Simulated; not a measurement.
The iodine ion I+, configuration [Kr] 4d10 5s1 5p4 5d1 (not the ground configuration).

Calculated with a radial shooting solver on a logarithmic mesh with Libxc functionals: scalar-relativistic Kohn-Sham, MS2 meta-GGA, spin-polarised, spherical densities, finite nucleus; open shells are filled with parallel spins first (spin-orbit coupling, left out, can overturn this in heavy ions); meta-GGA in the generalised Kohn-Sham scheme; Fermi nuclear charge, rms radius 4.75 fm.

Energy parts (eV):
total: -193605.695
kinetic: 203217.423
electron-nucleus: -467758.356
Hartree: 75842.540
exchange-correlation: -4907.302

Orbitals (lengths in bohr, moments of r in powers of bohr; r(90%) holds 90 % of the orbital's charge):
orbital  occ.  eigenvalue (eV)  r(90%)      <r>
1s up       1        -33030.86  0.0489  0.02721
1s down     1        -33030.73  0.0489  0.02721
2s up       1        -5122.191   0.181   0.1171
2s down     1        -5122.104   0.181   0.1171
2p up       3        -4593.661   0.167   0.1025
2p down     3        -4593.533   0.167   0.1025
3s up       1        -1050.121   0.460   0.3133
3s down     1        -1050.021   0.460   0.3133
3p up       3        -877.7031   0.467   0.3117
3p down     3        -877.5694   0.467   0.3117
3d up       5        -621.2902   0.453   0.2887
3d down     5        -621.1327   0.453   0.2887
4s up       1        -197.7276    1.06   0.7395
4s down     1        -197.6041    1.06   0.7403
4p up       3        -143.5326    1.15   0.7910
4p down     3        -143.3944    1.15   0.7908
4d up       5         -64.6171    1.40   0.9193
4d down     5         -64.1484    1.39   0.9127
5s up       1         -30.6933    2.74    1.905
5s down     0         -27.1944    2.75    1.898
5p up       3         -19.2786    3.25    2.228
5p down     1         -15.9453    3.36    2.279
6s up       0          -6.1870    7.05    4.907
5d up       1          -5.8036    5.56    3.604

The highest occupied level is 5d up at -5.804 eV. The configuration is held as typed, so some empty levels lie below it. The electron density at the nucleus is 2.569e+05 e/bohr^3 (large components only).

Run time: the run behind this took 0.21 s (wall time) on one thread (processor not recorded).
